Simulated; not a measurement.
One change: `C#CC(F)[SiH3]` becomes `OCC(F)[SiH3]`.

PBE0-D4/def2-TZVP geometries, multiplicity 1. Each molecule was computed in one conformer, which needn't be the lowest.

| property | `C#CC(F)[SiH3]` |
| --- | --- |
| LUMO energy (ωB97M-V/def2-TZVPP) / eV | 1.70 |
| HOMO energy (PBE/def2-TZVPP) / eV | -6.58 |
| HOMO energy (ωB97M-V/def2-TZVPP) / eV | -10.02 |
| HOMO–LUMO gap (PBE0/def2-TZVPP) / eV | 7.53 |
| LUMO energy (PBE0/def2-TZVPP) / eV | -0.27 |
| HOMO energy (PBE0/def2-TZVPP) / eV | -7.81 |

(1) What does the change do to each property? (Best estimate.)

Answers

(1) The calculation gave: 
| property | `OCC(F)[SiH3]` | shift |
| --- | --- | --- |
| LUMO energy (ωB97M-V/def2-TZVPP) / eV | 2.16 | 0.46 |
| HOMO energy (PBE/def2-TZVPP) / eV | -6.57 | 0.01 |
| HOMO energy (ωB97M-V/def2-TZVPP) / eV | -10.56 | -0.54 |
| HOMO–LUMO gap (PBE0/def2-TZVPP) / eV | 8.78 | 1.25 |
| LUMO energy (PBE0/def2-TZVPP) / eV | 0.60 | 0.87 |
| HOMO energy (PBE0/def2-TZVPP) / eV | -8.18 | -0.37 |

With PBE0 the HOMO falls by 0.37 eV and the LUMO rises by 0.87 eV, so the gap widens by about 1.24 eV. PBE moves the HOMO by 0.01 eV and ωB97M-V by -0.54 eV.

Positive LUMOs are unbound, so they and the gaps depend on the basis.

Wall-clock times of runs on species here (10 to 12 atoms): PBE0-D4/def2-TZVPP single point (2 runs), 2.4 to 5 s each; B97M-V/def2-TZVPP single point, 7.5 s; PBE0-D4/def2-TZVP relaxation (2 runs), 26 to 37 s each; PBE0-D4/def2-TZVP vibrational analysis, 1.9 min. They ran on 4 threads of Arm Neoverse N1 or Arm Neoverse V1. The hosts were shared, so the times are rough. The program was a development build.
